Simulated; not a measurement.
Nb V, configuration [Kr] 4d0.75 4f0.25 (fractional occupations, a model configuration).

All-electron calculation, scalar-relativistic Kohn-Sham, exchange-only PBE, spin-polarised, spherical densities, finite nucleus; open shells are filled with parallel spins first (spin-orbit coupling, left out, can overturn this in heavy ions); Fermi nuclear charge, rms radius 4.324 fm. Program: a radial shooting solver on a logarithmic mesh with Libxc functionals.

Energy parts (eV):
total: -103795.416
kinetic: 106922.696
electron-nucleus: -248387.014
Hartree: 40806.325
exchange: -3137.423

Orbitals (lengths in bohr, moments of r in powers of bohr):
orbital  occ.  eigenvalue (eV)     <r^2>
1s up       1        -18856.59  0.001757
1s down     1        -18856.60  0.001757
2s up       1        -2678.788   0.02944
2s down     1        -2678.686   0.02944
2p up       3        -2397.159   0.02318
2p down     3        -2397.084   0.02318
3s up       1        -485.9589    0.2251
3s down     1        -485.9025    0.2251
3p up       3        -393.9290    0.2313
3p down     3        -393.8651    0.2313
3d up       5        -243.5437    0.2257
3d down     5        -243.4435    0.2255
4s up       1        -103.8164     1.456
4s down     1        -103.0740     1.449
4p up       3         -79.1233     1.781
4p down     3         -78.2859     1.773
4d up    0.75         -43.8310     3.024
4d down     0         -42.8605     3.008
4f up    0.25         -18.7201     11.22

The highest occupied level is 4f up at -18.720 eV. The configuration is held as typed, so some empty levels lie below it. The density falls to 0.001 e/bohr^3 at r = 3.22 bohr.

Run time: the calculation behind this took 0.15 s of wall time on one thread (processor not recorded).
